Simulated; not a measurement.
Relaxation of HfCp2Ph2 (C22H20Hf) with RKS r2SCAN-D4/def2-SVP.

```sh
$ dft run in.yaml --threads 2 --pin off --events-out ev --progress --plain --max-ram 32768MiB --backend cuda --devices 0, --max-vram 18GiB
```

```yaml
crystal:
  periodic: [false, false, false]
  atoms:
    - {symbol: Hf, position_ang: [-0.778940, -0.004840, 0.011010]}
    - {symbol: C, position_ang: [-1.041560, 0.609300, 2.499020]}
    - {symbol: C, position_ang: [-0.834410, -0.775550, 2.576090]}
    - {symbol: C, position_ang: [-1.904670, -1.418530, 1.928420]}
    - {symbol: C, position_ang: [-2.793050, -0.430650, 1.466430]}
    - {symbol: C, position_ang: [-2.254200, 0.834180, 1.801410]}
    - {symbol: H, position_ang: [-0.451520, 1.361430, 3.002370]}
    - {symbol: H, position_ang: [-0.039990, -1.266490, 3.116230]}
    - {symbol: H, position_ang: [-2.084270, -2.483550, 1.919960]}
    - {symbol: H, position_ang: [-3.789530, -0.611160, 1.087340]}
    - {symbol: H, position_ang: [-2.781220, 1.777820, 1.737970]}
    - {symbol: C, position_ang: [-2.360320, -0.758180, -1.696820]}
    - {symbol: C, position_ang: [-1.152010, -0.769390, -2.436430]}
    - {symbol: C, position_ang: [-0.755150, 0.558890, -2.644510]}
    - {symbol: C, position_ang: [-1.703330, 1.402570, -2.042300]}
    - {symbol: C, position_ang: [-2.703180, 0.598100, -1.464680]}
    - {symbol: H, position_ang: [-3.012150, -1.609280, -1.542330]}
    - {symbol: H, position_ang: [-0.693890, -1.637630, -2.887120]}
    - {symbol: H, position_ang: [0.084000, 0.880870, -3.240450]}
    - {symbol: H, position_ang: [-1.726760, 2.479140, -2.123210]}
    - {symbol: H, position_ang: [-3.651520, 0.955110, -1.086030]}
    - {symbol: C, position_ang: [0.608090, 1.670290, -0.069030]}
    - {symbol: C, position_ang: [1.823200, 1.562170, -0.765780]}
    - {symbol: C, position_ang: [2.685120, 2.635750, -0.929780]}
    - {symbol: C, position_ang: [2.359130, 3.875180, -0.406780]}
    - {symbol: C, position_ang: [1.164660, 4.027670, 0.273580]}
    - {symbol: C, position_ang: [0.310880, 2.945770, 0.434050]}
    - {symbol: H, position_ang: [2.105090, 0.605820, -1.203310]}
    - {symbol: H, position_ang: [3.611670, 2.507010, -1.472020]}
    - {symbol: H, position_ang: [3.026380, 4.715370, -0.533900]}
    - {symbol: H, position_ang: [0.894350, 4.993160, 0.679020]}
    - {symbol: H, position_ang: [-0.620910, 3.116360, 0.969190]}
    - {symbol: C, position_ang: [0.631750, -1.658410, 0.080390]}
    - {symbol: C, position_ang: [1.890410, -1.511520, 0.686240]}
    - {symbol: C, position_ang: [2.771610, -2.571540, 0.836890]}
    - {symbol: C, position_ang: [2.420520, -3.835380, 0.395300]}
    - {symbol: C, position_ang: [1.180340, -4.027120, -0.186490]}
    - {symbol: C, position_ang: [0.308150, -2.958610, -0.335970]}
    - {symbol: H, position_ang: [2.191760, -0.535580, 1.063270]}
    - {symbol: H, position_ang: [3.733060, -2.412510, 1.305320]}
    - {symbol: H, position_ang: [3.103470, -4.664540, 0.510930]}
    - {symbol: H, position_ang: [0.889610, -5.012800, -0.523280]}
    - {symbol: H, position_ang: [-0.660660, -3.158680, -0.790190]}
basis:
  gaussian: {orbitals: def2-SVP, fitting: {mean_field: def2-universal-jkfit}}
hamiltonian: {xc: r2scan, dispersion: d4}
scf: {lower_state_search: "off"}
output: {orbitals: {seedname: orbitals}}
relax: {f_tol: 0.03, max_steps: 70}
```

Run time 33 s (2 threads of AMD EPYC 7R13 on a shared host and a share (18 GiB) of an NVIDIA H100 80GB HBM3).

Positions (Å) and forces (eV/Å) at steps 1, 2, 3, 4, 5, 7 of 7:

```xyz
43
step=1 energy=-24418.2179 eV
Hf   -0.779   -0.005    0.011   -1.224    0.001    0.002
C    -1.042    0.609    2.499    0.020    0.302    0.137
C    -0.834   -0.776    2.576    0.148   -0.035    0.020
C    -1.905   -1.419    1.928   -0.295   -0.088    0.186
C    -2.793   -0.431    1.466   -0.363   -0.027    0.344
C    -2.254    0.834    1.801   -0.276    0.176    0.341
H    -0.452    1.361    3.002    0.341    0.302   -0.066
H    -0.040   -1.266    3.116    0.466   -0.199   -0.038
H    -2.084   -2.484    1.920    0.090   -0.413   -0.288
H    -3.790   -0.611    1.087   -0.191   -0.045   -0.425
H    -2.781    1.778    1.738   -0.029    0.328   -0.298
C    -2.360   -0.758   -1.697   -0.299   -0.215   -0.367
C    -1.152   -0.769   -2.436   -0.093   -0.300   -0.139
C    -0.755    0.559   -2.645    0.140   -0.030   -0.026
C    -1.703    1.403   -2.042   -0.283    0.128   -0.099
C    -2.703    0.598   -1.465   -0.365    0.085   -0.356
H    -3.012   -1.609   -1.542   -0.062   -0.274    0.309
H    -0.694   -1.638   -2.887    0.311   -0.342    0.100
H     0.084    0.881   -3.240    0.507    0.136   -0.007
H    -1.727    2.479   -2.123    0.152    0.415    0.242
H    -3.652    0.955   -1.086   -0.163    0.099    0.409
C     0.608    1.670   -0.069    0.391    0.860    0.184
C     1.823    1.562   -0.766   -0.078   -0.405   -0.037
C     2.685    2.636   -0.930    0.152   -0.101   -0.090
C     2.359    3.875   -0.407    0.126    0.166   -0.030
C     1.165    4.028    0.274   -0.148    0.177    0.093
C     0.311    2.946    0.434   -0.168   -0.069    0.172
H     2.105    0.606   -1.203    0.123   -0.272   -0.133
H     3.612    2.507   -1.472    0.430   -0.089   -0.249
H     3.026    4.715   -0.534    0.321    0.395   -0.060
H     0.894    4.993    0.679   -0.130    0.441    0.198
H    -0.621    3.116    0.969   -0.299    0.039    0.181
C     0.632   -1.658    0.080    0.422   -0.867   -0.167
C     1.890   -1.512    0.686   -0.082    0.439    0.022
C     2.772   -2.572    0.837    0.152    0.076    0.081
C     2.421   -3.835    0.395    0.149   -0.153    0.038
C     1.180   -4.027   -0.186   -0.171   -0.172   -0.083
C     0.308   -2.959   -0.336   -0.178    0.050   -0.146
H     2.192   -0.536    1.063    0.129    0.278    0.100
H     3.733   -2.413    1.305    0.444    0.102    0.216
H     3.103   -4.665    0.511    0.327   -0.391    0.054
H     0.890   -5.013   -0.523   -0.143   -0.452   -0.168
H    -0.661   -3.159   -0.790   -0.302   -0.055   -0.158
43
step=2 energy=-24418.6913 eV
Hf   -0.873   -0.006    0.007    0.121   -0.010   -0.001
C    -1.065    0.649    2.508    0.355    0.476   -0.066
C    -0.841   -0.744    2.561    0.548   -0.257    0.004
C    -1.953   -1.393    1.972    0.146   -0.583   -0.322
C    -2.868   -0.404    1.547   -0.363   -0.033   -0.377
C    -2.317    0.867    1.864   -0.055    0.445   -0.083
H    -0.376    1.421    2.879   -0.262   -0.212   -0.121
H     0.063   -1.239    2.954   -0.392    0.187   -0.146
H    -2.043   -2.480    1.815   -0.029    0.366    0.098
H    -3.815   -0.590    1.024    0.159    0.056    0.222
H    -2.783    1.843    1.671    0.051   -0.198    0.071
C    -2.436   -0.791   -1.767   -0.111   -0.379    0.084
C    -1.188   -0.809   -2.452    0.306   -0.544    0.078
C    -0.767    0.526   -2.628    0.591    0.148   -0.007
C    -1.751    1.377   -2.074    0.179    0.596    0.270
C    -2.785    0.572   -1.545   -0.313    0.137    0.352
H    -3.031   -1.670   -1.490    0.051    0.154   -0.086
H    -0.625   -1.700   -2.768   -0.246    0.283    0.104
H     0.187    0.851   -3.078   -0.407   -0.127    0.176
H    -1.677    2.475   -2.008   -0.089   -0.390   -0.064
H    -3.681    0.940   -1.029    0.128   -0.102   -0.202
C     0.603    1.731   -0.024   -0.213   -0.148    0.014
C     1.818    1.590   -0.731   -0.122   -0.137    0.006
C     2.695    2.660   -0.913    0.055    0.017   -0.003
C     2.378    3.918   -0.401    0.027    0.045    0.008
C     1.180    4.093    0.292    0.048    0.086    0.056
C     0.319    3.012    0.481   -0.113   -0.062   -0.021
H     2.088    0.621   -1.166    0.022   -0.047   -0.004
H     3.626    2.512   -1.464    0.114   -0.017   -0.052
H     3.059    4.758   -0.542    0.090    0.118   -0.031
H     0.918    5.072    0.694   -0.018    0.154    0.049
H    -0.619    3.191    1.017   -0.078    0.035    0.094
C     0.628   -1.719    0.034   -0.213    0.138   -0.006
C     1.886   -1.539    0.650   -0.113    0.146   -0.013
C     2.781   -2.596    0.823    0.052   -0.016   -0.009
C     2.440   -3.878    0.393    0.027   -0.047    0.001
C     1.197   -4.093   -0.201    0.043   -0.094   -0.047
C     0.315   -3.027   -0.379   -0.101    0.070    0.010
H     2.177   -0.550    1.020    0.018    0.047    0.001
H     3.746   -2.418    1.301    0.116    0.020    0.048
H     3.137   -4.706    0.523    0.092   -0.117    0.032
H     0.913   -5.092   -0.535   -0.020   -0.156   -0.039
H    -0.658   -3.236   -0.836   -0.082   -0.046   -0.079
43
step=3 energy=-24418.8249 eV
Hf   -0.839   -0.007    0.000   -0.042   -0.008    0.008
C    -1.026    0.720    2.415    0.032    0.114    0.093
C    -0.797   -0.676    2.468    0.166   -0.039    0.070
C    -1.921   -1.332    1.900    0.007   -0.203   -0.039
C    -2.854   -0.343    1.502   -0.127    0.020   -0.019
C    -2.298    0.934    1.804    0.007    0.062    0.071
H    -0.340    1.493    2.774   -0.120   -0.093   -0.056
H     0.104   -1.167    2.850   -0.151    0.065   -0.061
H    -2.027   -2.415    1.771   -0.001    0.170    0.018
H    -3.829   -0.531    1.041    0.168    0.042    0.086
H    -2.778    1.903    1.637    0.056   -0.102   -0.020
C    -2.433   -0.854   -1.719    0.015   -0.060   -0.115
C    -1.162   -0.877   -2.366   -0.008   -0.161   -0.050
C    -0.729    0.460   -2.527    0.149    0.033   -0.060
C    -1.730    1.318   -2.002    0.018    0.208    0.024
C    -2.786    0.513   -1.508   -0.109    0.033    0.003
H    -3.047   -1.727   -1.476    0.070    0.092    0.013
H    -0.604   -1.767   -2.672   -0.110    0.125    0.050
H     0.226    0.781   -2.956   -0.159   -0.046    0.072
H    -1.671    2.411   -1.958   -0.029   -0.171   -0.007
H    -3.711    0.882   -1.052    0.153   -0.077   -0.083
C     0.568    1.783    0.005   -0.041   -0.020   -0.027
C     1.789    1.632   -0.692   -0.075    0.016    0.042
C     2.679    2.696   -0.868    0.063    0.032   -0.003
C     2.368    3.961   -0.360    0.028    0.002   -0.004
C     1.169    4.145    0.333   -0.020    0.011    0.004
C     0.292    3.069    0.513    0.010   -0.020   -0.001
H     2.060    0.657   -1.117    0.018    0.004   -0.022
H     3.616    2.539   -1.413    0.009    0.004    0.007
H     3.057    4.799   -0.504    0.011    0.009    0.000
H     0.913    5.130    0.736    0.010    0.025    0.010
H    -0.640    3.252    1.063   -0.007    0.018   -0.010
C     0.596   -1.774    0.000   -0.043    0.017    0.017
C     1.858   -1.581    0.606   -0.065   -0.014   -0.040
C     2.765   -2.632    0.781    0.054   -0.027    0.000
C     2.431   -3.923    0.362    0.027   -0.005    0.004
C     1.187   -4.149   -0.235   -0.010   -0.021    0.001
C     0.293   -3.089   -0.411    0.005    0.026    0.006
H     2.148   -0.584    0.963    0.016   -0.002    0.021
H     3.734   -2.443    1.255    0.010   -0.003   -0.008
H     3.134   -4.749    0.502    0.010   -0.008    0.003
H     0.911   -5.156   -0.563    0.010   -0.025   -0.007
H    -0.676   -3.305   -0.880   -0.005   -0.022    0.011
43
step=4 energy=-24418.8374 eV
Hf   -0.846   -0.009   -0.003   -0.022    0.000   -0.003
C    -1.009    0.733    2.422   -0.010   -0.015   -0.014
C    -0.776   -0.664    2.470   -0.001    0.043    0.022
C    -1.905   -1.321    1.911   -0.021   -0.026    0.022
C    -2.843   -0.331    1.526    0.002    0.012   -0.050
C    -2.282    0.945    1.818    0.016    0.003    0.047
H    -0.326    1.505    2.774   -0.004    0.013   -0.013
H     0.122   -1.152    2.845   -0.001   -0.009    0.001
H    -2.015   -2.399    1.787   -0.005    0.011    0.003
H    -3.820   -0.517    1.079    0.022    0.011    0.001
H    -2.758    1.911    1.641   -0.003   -0.009    0.000
C    -2.427   -0.863   -1.742    0.029   -0.011   -0.048
C    -1.153   -0.889   -2.376   -0.025   -0.009    0.023
C    -0.714    0.449   -2.530   -0.011   -0.025   -0.009
C    -1.719    1.309   -2.015   -0.018    0.021   -0.016
C    -2.781    0.504   -1.536    0.003    0.007    0.031
H    -3.038   -1.732   -1.492   -0.001    0.011    0.001
H    -0.599   -1.776   -2.678   -0.004   -0.012    0.011
H     0.240    0.767   -2.948    0.001    0.005   -0.004
H    -1.664    2.398   -1.974   -0.008   -0.010   -0.003
H    -3.709    0.870   -1.094    0.018   -0.019   -0.003
C     0.540    1.802   -0.014    0.043   -0.016    0.034
C     1.773    1.649   -0.691   -0.054    0.020    0.023
C     2.677    2.706   -0.843    0.023    0.009   -0.012
C     2.368    3.971   -0.333    0.019   -0.002    0.008
C     1.158    4.159    0.342   -0.029   -0.015    0.005
C     0.270    3.088    0.501   -0.004    0.008   -0.026
H     2.043    0.676   -1.124    0.023    0.000   -0.004
H     3.623    2.545   -1.373   -0.009   -0.001    0.010
H     3.065    4.805   -0.462   -0.001   -0.008    0.012
H     0.905    5.144    0.749    0.001    0.000   -0.003
H    -0.671    3.277    1.035    0.009    0.006    0.001
C     0.571   -1.795    0.013    0.037    0.012   -0.032
C     1.843   -1.595    0.598   -0.051   -0.022   -0.020
C     2.762   -2.640    0.757    0.024   -0.004    0.009
C     2.430   -3.934    0.344    0.016   -0.001   -0.008
C     1.178   -4.168   -0.233   -0.018    0.007    0.001
C     0.273   -3.112   -0.395   -0.008    0.009    0.019
H     2.130   -0.599    0.958    0.022    0.005    0.000
H     3.738   -2.444    1.214   -0.009    0.000   -0.010
H     3.141   -4.755    0.475    0.000    0.006   -0.009
H     0.906   -5.177   -0.559    0.002   -0.001    0.006
H    -0.703   -3.339   -0.845    0.006   -0.006   -0.003
43
step=5 energy=-24418.8406 eV
Hf   -0.849   -0.009   -0.004    0.006    0.002   -0.007
C    -1.005    0.749    2.419   -0.040   -0.035   -0.011
C    -0.778   -0.647    2.476   -0.041    0.023   -0.019
C    -1.908   -1.305    1.921    0.016    0.036    0.002
C    -2.840   -0.314    1.526    0.015    0.012    0.012
C    -2.279    0.961    1.818    0.032   -0.020   -0.008
H    -0.321    1.522    2.763    0.022    0.032    0.011
H     0.117   -1.137    2.855    0.046   -0.028    0.015
H    -2.023   -2.382    1.805   -0.004   -0.041   -0.006
H    -3.816   -0.498    1.077   -0.035   -0.003   -0.010
H    -2.752    1.927    1.634   -0.015    0.023   -0.006
C    -2.429   -0.879   -1.743    0.036    0.010    0.008
C    -1.154   -0.908   -2.374   -0.041    0.033    0.012
C    -0.718    0.430   -2.537   -0.039   -0.005    0.023
C    -1.725    1.292   -2.028    0.012   -0.046   -0.005
C    -2.783    0.487   -1.540    0.015   -0.009   -0.005
H    -3.038   -1.747   -1.485   -0.020   -0.019    0.008
H    -0.600   -1.797   -2.666    0.020   -0.037   -0.010
H     0.234    0.746   -2.958    0.052    0.018   -0.020
H    -1.673    2.380   -1.996    0.004    0.043    0.003
H    -3.710    0.853   -1.100   -0.034    0.007    0.012
C     0.539    1.803   -0.004    0.020   -0.003   -0.042
C     1.777    1.651   -0.671   -0.019    0.004    0.011
C     2.686    2.707   -0.813    0.006   -0.001    0.004
C     2.373    3.972   -0.305   -0.001    0.001    0.001
C     1.153    4.162    0.351   -0.017   -0.018    0.005
C     0.262    3.092    0.500    0.010    0.012   -0.001
H     2.054    0.679   -1.100    0.007    0.011   -0.006
H     3.637    2.544   -1.331   -0.010   -0.003    0.007
H     3.074    4.804   -0.424   -0.006   -0.007    0.011
H     0.896    5.148    0.754   -0.002   -0.005   -0.004
H    -0.684    3.283    1.024    0.007    0.005   -0.006
C     0.570   -1.795    0.001    0.021    0.005    0.041
C     1.848   -1.595    0.573   -0.019   -0.003   -0.010
C     2.770   -2.638    0.726    0.007    0.000   -0.006
C     2.434   -3.934    0.323   -0.003    0.000    0.000
C     1.173   -4.171   -0.234   -0.011    0.014   -0.003
C     0.266   -3.116   -0.392    0.004   -0.003    0.001
H     2.142   -0.596    0.924    0.007   -0.012    0.002
H     3.751   -2.439    1.171   -0.010    0.002   -0.008
H     3.148   -4.754    0.448   -0.004    0.004   -0.008
H     0.897   -5.183   -0.550    0.000    0.006    0.005
H    -0.714   -3.346   -0.831    0.006   -0.003    0.006
43
step=7 energy=-24418.8436 eV
Hf   -0.849   -0.007   -0.007   -0.003    0.001    0.003
C    -1.004    0.766    2.411    0.020   -0.001    0.000
C    -0.780   -0.631    2.475    0.009   -0.004   -0.002
C    -1.914   -1.288    1.925   -0.014    0.012    0.005
C    -2.844   -0.296    1.526    0.008   -0.009   -0.002
C    -2.276    0.979    1.807   -0.016    0.004   -0.001
H    -0.317    1.541    2.748   -0.001   -0.007    0.000
H     0.115   -1.123    2.855   -0.005    0.005   -0.002
H    -2.033   -2.367    1.814    0.002    0.002    0.001
H    -3.823   -0.478    1.082    0.000   -0.001   -0.006
H    -2.746    1.945    1.616    0.000   -0.002    0.005
C    -2.428   -0.899   -1.733   -0.014   -0.005    0.006
C    -1.155   -0.934   -2.365    0.021    0.003   -0.004
C    -0.718    0.402   -2.541    0.006   -0.004   -0.003
C    -1.725    1.270   -2.043   -0.009   -0.009   -0.005
C    -2.785    0.470   -1.548    0.007    0.008    0.002
H    -3.038   -1.763   -1.465    0.001    0.002   -0.005
H    -0.600   -1.828   -2.646   -0.001    0.008    0.001
H     0.237    0.716   -2.964   -0.006   -0.004    0.003
H    -1.674    2.359   -2.022    0.002   -0.003   -0.002
H    -3.715    0.839   -1.114    0.000    0.003    0.004
C     0.532    1.809   -0.025    0.005    0.005   -0.004
C     1.785    1.661   -0.662    0.008   -0.004   -0.004
C     2.702    2.715   -0.768   -0.013    0.002    0.007
C     2.380    3.975   -0.255   -0.009   -0.001    0.004
C     1.140    4.164    0.363    0.012   -0.004   -0.004
C     0.243    3.095    0.479    0.006    0.013   -0.004
H     2.072    0.693   -1.096   -0.005    0.003    0.002
H     3.667    2.552   -1.258   -0.006    0.000    0.002
H     3.089    4.805   -0.340   -0.009   -0.004    0.002
H     0.873    5.148    0.764   -0.001   -0.001    0.001
H    -0.716    3.287    0.978    0.006   -0.003   -0.001
C     0.570   -1.793    0.017    0.019   -0.002    0.010
C     1.866   -1.595    0.547   -0.001    0.010    0.000
C     2.790   -2.640    0.672   -0.011   -0.010   -0.008
C     2.438   -3.936    0.285   -0.013    0.002   -0.005
C     1.156   -4.173   -0.224    0.016    0.004    0.006
C     0.248   -3.116   -0.356    0.007   -0.010    0.004
H     2.176   -0.597    0.885   -0.008   -0.006   -0.005
H     3.787   -2.440    1.080   -0.011   -0.002   -0.005
H     3.155   -4.757    0.384   -0.007    0.000   -0.002
H     0.865   -5.185   -0.523    0.001    0.004    0.002
H    -0.747   -3.346   -0.761    0.009    0.006    0.004
```

In the def2 sets Hf takes a core potential; there is no spin–orbit coupling. Single mean-field runs in def2-SVP are fitted with def2-universal-jkfit. The restricted singlet is unstable towards broken spin symmetry in Hartree–Fock (as tested in another run); at r2SCAN-D4/def2-SVP this wasn't settled. The relaxation made no stability test and no search for a lower SCF solution.
